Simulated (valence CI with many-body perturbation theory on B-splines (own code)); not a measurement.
Results of a calculation; reference values are marked as such.
# Ladder of approximations for Cn LXXXII

Method: configuration interaction combined with many-body perturbation theory (CI+MBPT): three valence electrons over a frozen Dirac-Fock core [Ar] 3d10, a basis of 11 s, 11 p, 9 d, 7 f, 5 g, 2 h, 1 i functions for each j, with the one-electron correlation potential Σ1, the two-electron term Σ2, the three-electron term Σ3, Breit, model QED; selected CI, second order for the rest (own B-spline code, finite nucleus).

The last digits are not significant, and no measured levels were compared; by estimate large intervals hold to a few tenths of a per cent, small ones and those within an open d or f shell to about a per cent. The start configuration was taken from a lighter ion of the sequence.

Each rung adds one term. CI alone is the Dirac-Coulomb CI over the frozen core; QED comes last and gives the full result, which names the levels. Energies are above (4s^2 4p1/2) J=1/2 on the same rung, in eV.

Levels are named by their leading jj configuration (3d3/2^4 stands for four electrons in 3d with j = 3/2), which in mixed levels can hold well under half, so a name can repeat and another be missing. Letters in brackets count levels of one name in rising energy.

```csv
Level,CI alone
(4s 4p1/2^2) J=1/2,210.6
(4s^2 4p3/2) J=3/2,973.8
(4s 4p1/2 4p3/2) J=3/2 [a],1157.0
(4s 4p1/2 4p3/2) J=5/2,1174.1
(4s 4p1/2 4p3/2) J=3/2 [b],1194.1
(4s 4p1/2 4p3/2) J=1/2,1197.5
(4s^2 4d3/2) J=3/2,1286.5
(4p1/2^2 4p3/2) J=3/2,1404.1
(4s 4p1/2 4d3/2) J=3/2 [a],1452.9
(4s^2 4d5/2) J=5/2,1457.7
(4s 4p1/2 4d3/2) J=5/2,1469.7
(4s 4p1/2 4d3/2) J=1/2,1493.7
(4s 4p1/2 4d3/2) J=3/2 [b],1499.0
(4s 4p1/2 4d5/2) J=5/2 [a],1642.6
(4s 4p1/2 4d5/2) J=7/2,1656.8
(4s 4p1/2 4d5/2) J=5/2 [b],1666.7
```

**Question.** What do these energies become with core correlation, Breit and QED?

**Answer.** (4s 4p1/2^2) J=1/2 210.7 (+0.10); (4s^2 4p3/2) J=3/2 964.7 (-9.10); (4s 4p1/2 4p3/2) J=3/2 [a] 1148.7 (-8.38); (4s 4p1/2 4p3/2) J=5/2 1164.9 (-9.23); (4s 4p1/2 4p3/2) J=3/2 [b] 1184.4 (-9.71); (4s 4p1/2 4p3/2) J=1/2 1187.6 (-9.90); (4s^2 4d3/2) J=3/2 1273.4 (-13.16); (4p1/2^2 4p3/2) J=3/2 1394.3 (-9.75); (4s 4p1/2 4d3/2) J=3/2 [a] 1441.4 (-11.44); (4s^2 4d5/2) J=5/2 1443.0 (-14.74); (4s 4p1/2 4d3/2) J=5/2 1457.5 (-12.21); (4s 4p1/2 4d3/2) J=1/2 1480.8 (-12.92); (4s 4p1/2 4d3/2) J=3/2 [b] 1485.9 (-13.09); (4s 4p1/2 4d5/2) J=5/2 [a] 1628.6 (-13.98); (4s 4p1/2 4d5/2) J=7/2 1642.0 (-14.85); (4s 4p1/2 4d5/2) J=5/2 [b] 1652.1 (-14.63).

**Question.** How does the ionisation energy move along the ladder, and which term matters most?

**Answer.** CI alone 7783.9, + Σ1 7786.7, + Σ2 7787.2, + Σ3 7787.1, + Breit 7769.3, + QED 7767.5 eV. The largest step is Breit, -17.8 eV.

The run behind this needed 3.1 min (wall time) on one thread of Intel Xeon Platinum 8488C (Sapphire Rapids). The host was shared with other jobs, which can slow a run.
